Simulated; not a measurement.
## A geometry optimisation of CBrCuO with r2SCAN-D4/def2-SVP

The starting geometry of this gas-phase singlet was optimised with GFN2-xTB.

```yaml
atoms:
  - { symbol: C, position_ang: [-2.3312, 0.1085, -0.7127] }
  - { symbol: Br, position_ang: [1.0524, -1.3487, 0.6103] }
  - { symbol: Cu, position_ang: [-0.6583, -0.1475, 0.1964] }
  - { symbol: O, position_ang: [-2.0131, 0.9865, -0.0327] }
```

Question: Predict what it relaxes into with r2SCAN-D4/def2-SVP.

Answer: A bond breaks, giving a structure given below by its coordinates. Contacts that open: Cu3–O4 (1.78 → 2.92 Å).

The energy falls by 1.66 eV over 16 steps:

```json
{"step": "1", "E − E(last) (eV)": "1.664"}
{"step": "3", "E − E(last) (eV)": "1.319"}
{"step": "4", "E − E(last) (eV)": "1.269"}
{"step": "6", "E − E(last) (eV)": "1.246"}
{"step": "8", "E − E(last) (eV)": "1.157"}
{"step": "9", "E − E(last) (eV)": "1.073"}
{"step": "11", "E − E(last) (eV)": "0.132"}
{"step": "13", "E − E(last) (eV)": "0.007"}
{"step": "14", "E − E(last) (eV)": "0.000"}
{"step": "16", "E − E(last) (eV)": "0.000"}
```

Final geometry (Å):

```xyz
4

C    -1.9269    0.5279   -0.2299
Br    1.3090   -1.6358    0.6144
Cu   -0.4795   -0.4401    0.1478
O    -2.8529    1.1467   -0.4709
```

The end wasn't checked by frequencies. Run with an electronic-structure code, 35 s on 2 threads of Arm Neoverse V2 (shared host).
